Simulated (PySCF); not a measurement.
Intended: H5NOSeSi (SMILES N[Se]O[SiH3]), singlet, at a GFN2-xTB geometry, HF/6-31G, IEF-PCM(water) run with PySCF.

Input for PySCF:
```python
from pyscf import gto, scf, solvent

mol = gto.M(
    atom='''
Se   -0.628113    0.096688    0.808237
N    -0.733959    1.696793   -0.038259
H    -0.533220    2.496236    0.549298
H    -1.593309    1.838642   -0.552885
O     0.875316   -0.552399    0.014695
Si    1.249703   -0.871316   -1.539486
H     0.298032   -1.818388   -2.126413
H     2.578894   -1.426921   -1.320590
H     1.244768    0.363109   -2.326420
''',
    basis='6-31g',
    charge=0,
    spin=0,
    verbose=4,
)

mf = scf.RHF(mol)
mf = mf.PCM()
mf.with_solvent.method = 'IEF-PCM'
mf.with_solvent.eps = 1.78
mf.kernel()
```

The log (banner, timings and long lists left out):

```
PySCF version 2.14.0

[INPUT] verbose = 4
[INPUT] num. atoms = 9
[INPUT] num. electrons = 68
[INPUT] charge = 0
[INPUT] spin (= nelec alpha-beta = 2S) = 0
[INPUT] symmetry False subgroup None
[INPUT] Mole.unit = angstrom
[INPUT] Symbol           X                Y                Z      unit          X                Y                Z       unit  Magmom
[...]
nuclear repulsion = 357.120195924272
number of shells = 38
number of NR pGTOs = 200
number of NR cGTOs = 68
basis = 6-31g
ecp = {}

******** <class 'pyscf.solvent._attach_solvent.PCMRHF'> ********
method = PCMRHF
initial guess = minao
damping factor = 0
level_shift factor = 0
DIIS = <class 'pyscf.scf.diis.CDIIS'>
diis_start_cycle = 1
diis_space = 8
diis_damp = 0
SCF conv_tol = 1e-09
SCF conv_tol_grad = None
SCF max_cycles = 50
direct_scf = True
direct_scf_tol = 1e-13
******** <class 'pyscf.solvent.pcm.PCM'> (In testing) ********

WARN: PCM is an experimental feature. It is still in testing.
Features and APIs may be changed in the future.

lebedev_order = 29 (302 grids per sphere)
eps = 1.78
frozen = False
Set gradient conv threshold to 3.16228e-05
Initial guess from minao.
PCM E_diel = -0.000243608740800816
Solvent Energy = -0.000243608740800816
init E= -2819.84650296432
[...]
PCM E_diel = -0.00794360282057339
Solvent Energy = -0.00794360282057339
cycle= 1 E= -2820.41501993281  delta_E= -0.569  |g|= 0.518  |ddm|= 2.97
[...]
PCM E_diel = -0.00410696763947991
Solvent Energy = -0.00410696763947991
cycle= 2 E= -2820.46042952096  delta_E= -0.0454  |g|= 0.376  |ddm|= 0.857
[...]
PCM E_diel = -0.00500753841769547
Solvent Energy = -0.00500753841769547
cycle= 3 E= -2820.48828925256  delta_E= -0.0279  |g|= 0.0447  |ddm|= 0.298
[...]
PCM E_diel = -0.00484360137691775
Solvent Energy = -0.00484360137691775
cycle= 4 E= -2820.48942421914  delta_E= -0.00113  |g|= 0.0112  |ddm|= 0.109
[...]
PCM E_diel = -0.0048223665604398
Solvent Energy = -0.0048223665604398
cycle= 5 E= -2820.48952041904  delta_E= -9.62e-05  |g|= 0.00501  |ddm|= 0.0283
[...]
PCM E_diel = -0.00480872266585334
Solvent Energy = -0.00480872266585334
cycle= 6 E= -2820.4895426973  delta_E= -2.23e-05  |g|= 0.00162  |ddm|= 0.0154
[...]
PCM E_diel = -0.00480357943410727
Solvent Energy = -0.00480357943410727
cycle= 7 E= -2820.4895455708  delta_E= -2.87e-06  |g|= 0.000491  |ddm|= 0.00633
[...]
PCM E_diel = -0.0048021563742771
Solvent Energy = -0.0048021563742771
cycle= 8 E= -2820.48954576987  delta_E= -1.99e-07  |g|= 0.000207  |ddm|= 0.00156
[...]
PCM E_diel = -0.00480204542502593
Solvent Energy = -0.00480204542502593
cycle= 9 E= -2820.48954579721  delta_E= -2.73e-08  |g|= 6.02e-05  |ddm|= 0.00053
[...]
PCM E_diel = -0.00480200671771757
Solvent Energy = -0.00480200671771757
cycle= 10 E= -2820.48954580199  delta_E= -4.78e-09  |g|= 2.03e-05  |ddm|= 0.000266
[...]
PCM E_diel = -0.00480200334198
Solvent Energy = -0.00480200334198
cycle= 11 E= -2820.4895458027  delta_E= -7.12e-10  |g|= 5.95e-06  |ddm|= 0.00012
[...]
PCM E_diel = -0.00480200407431487
Solvent Energy = -0.00480200407431487
Extra cycle  E= -2820.48954580274  delta_E= -3.46e-11  |g|= 3.52e-06  |ddm|= 1.9e-05
converged SCF energy = -2820.48954580274
```

### Question
Why isn't this the intended calculation, and what should change?

### Answer
The optical dielectric constant of water was typed for the static one. The run ends without an error, but with the wrong result: -2820.48955 Eh against -2820.49989 Eh for the correct input (6.49 kcal/mol). Mend: 78.3553.
```diff
 mf.with_solvent.method = 'IEF-PCM'
-mf.with_solvent.eps = 1.78
+mf.with_solvent.eps = 78.3553
 mf.kernel()
```
